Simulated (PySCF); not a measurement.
C4H3Cl2F, SMILES FC(/C=C\Cl)=C/Cl. Heavy atoms are numbered as in [F:1][C:2](/[CH:3]=[CH:4]\[Cl:5])=[CH:6]/[Cl:7]. Hydrogens are named by the atom that carries them.

Geometry optimised at PBE0-D3(BJ)/def2-SVP. The structure was generated by enumeration; whether it is a known compound was not checked. Other conformers were not sampled.

Method: r2SCAN/def2-TZVP (PySCF).

ESP charges are fitted to the potential on shells at 1.4 to 2.0 van der Waals radii. Atomic charges (e), one atom of each kind:

```json
[
 {"atom": "F1", "Mulliken": "-0.19", "Löwdin": "0.22", "meta-Löwdin": "-0.24", "ESP fit": "-0.17", "IAO": "-0.25"},
 {"atom": "C2", "Mulliken": "0.23", "Löwdin": "-0.35", "meta-Löwdin": "0.28", "ESP fit": "0.45", "IAO": "0.29"},
 {"atom": "C3 (CH)", "Mulliken": "-0.23", "Löwdin": "-0.20", "meta-Löwdin": "-0.17", "ESP fit": "-0.13", "IAO": "-0.21"},
 {"atom": "C4 (CH)", "Mulliken": "-0.03", "Löwdin": "-0.46", "meta-Löwdin": "-0.11", "ESP fit": "-0.27", "IAO": "-0.16"},
 {"atom": "Cl5", "Mulliken": "-0.06", "Löwdin": "0.40", "meta-Löwdin": "0.00", "ESP fit": "0.00", "IAO": "0.02"},
 {"atom": "C6 (CH)", "Mulliken": "-0.09", "Löwdin": "-0.45", "meta-Löwdin": "-0.19", "ESP fit": "-0.51", "IAO": "-0.24"},
 {"atom": "Cl7", "Mulliken": "-0.08", "Löwdin": "0.40", "meta-Löwdin": "-0.01", "ESP fit": "0.01", "IAO": "0.01"},
 {"atom": "H on C3", "Mulliken": "0.14", "Löwdin": "0.17", "meta-Löwdin": "0.15", "ESP fit": "0.13", "IAO": "0.18"},
 {"atom": "H on C4", "Mulliken": "0.15", "Löwdin": "0.13", "meta-Löwdin": "0.15", "ESP fit": "0.22", "IAO": "0.18"},
 {"atom": "H on C6", "Mulliken": "0.16", "Löwdin": "0.14", "meta-Löwdin": "0.15", "ESP fit": "0.28", "IAO": "0.18"}
]
```

Give the Mayer and Wiberg (Löwdin basis) orders of the bonds. (An estimate is asked for; the answer gives what the named calculation found.)


| bond | Mayer | Wiberg |
|---|---|---|
| F1–C2 | 1.05 | 1.72 |
| C2–C3 | 1.11 | 1.30 |
| C3–C4 | 1.77 | 1.99 |
| C4–Cl5 | 1.15 | 1.79 |
| C2–C6 | 1.73 | 1.89 |
| C6–Cl7 | 1.10 | 1.76 |
